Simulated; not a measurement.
Computed with CAM-B3LYP/cc-pVTZ // B3LYP-D3(BJ)/def2-TZVP.

Input:
```yaml
crystal:
  periodic: [false, false, false]
  atoms:
    - { symbol: B, position_ang: [-0.063982, 0.502577, 0.0] }
    - { symbol: O, position_ang: [1.066108, -0.221427, 0.0] }
    - { symbol: H, position_ang: [-1.002126, -0.28115, 0.0] }
basis:
  gaussian: { orbitals: cc-pVTZ }
hamiltonian:
  xc: cam_b3lyp
magnetization:
  spin_polarized: true
  initial_magnetization: 2
```

Output:

```
Functional definition: CAM-B3LYP
439 factors; their error is unknown
99 factors; integrals over basis functions are off by at most 2.0e-5 eV
mean field evaluation 1: about -2733.6237 eV, gradient 2.1e1 eV
mean field evaluation 2: about -2731.9590 eV, gradient 3.2e1 eV
mean field evaluation 4: about -2735.4858 eV, gradient 9.6e-1 eV
mean field evaluation 8: about -2735.5221 eV, gradient 2.0e-1 eV
mean field evaluation 16: about -2735.5225 eV, gradient 1.4e-4 eV
mean field -2735.52250781 eV, -100.5285979582 hartree, gradient 3.2e-5 eV, S^2 2.004081; 1 other end points of the search recorded, 0 dependent functions left out
reference -2735.52259124 eV, -100.5286010241 hartree; 8, 6 occupied and 66, 68 virtual orbitals, 439 factors
Total energy: -2735.52259124 eV, -100.5286010241 hartree
```
